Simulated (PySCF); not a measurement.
## Adding and removing an electron: AtN

r²SCAN; basis At def2-SVPD with ECP60, N def2-SVPD; scalar-relativistic core potentials; PySCF 2.14. Neutral (UKS): triplet (π ↑↑), Re = 2.115 Å, ωe = 559 cm⁻¹, De = 1.79 eV, HOMO -6.57 eV, LUMO -3.54 eV.

AtN⁻ (UKS): quartet (σ ↑, π ↑↑), Re = 3.012 Å, ωe = 132 cm⁻¹. The energies at the minima are -317.16238 hartree for AtN and -317.22099 for AtN⁻.

Work out the adiabatic electron affinity, without and with harmonic zero-point energies (1 hartree = 27.2114 eV, 1 eV = 8065.5 cm⁻¹), and the change of the bond length.

At r²SCAN: 0.05861 hartree = 1.595 eV between the minima; the zero-point term (559.0 − 132.0)/2 cm⁻¹ = +0.026 eV makes it 1.621 eV. Re changes by +89.7 pm against the neutral. The electron enters a σ orbital, and the ion is left as a loose complex of an ion and an atom.

These are scalar-relativistic numbers at best; spin–orbit coupling would shift them, the dissociation energy most. States were picked by a PBE0 search and need not be the measured ground states.
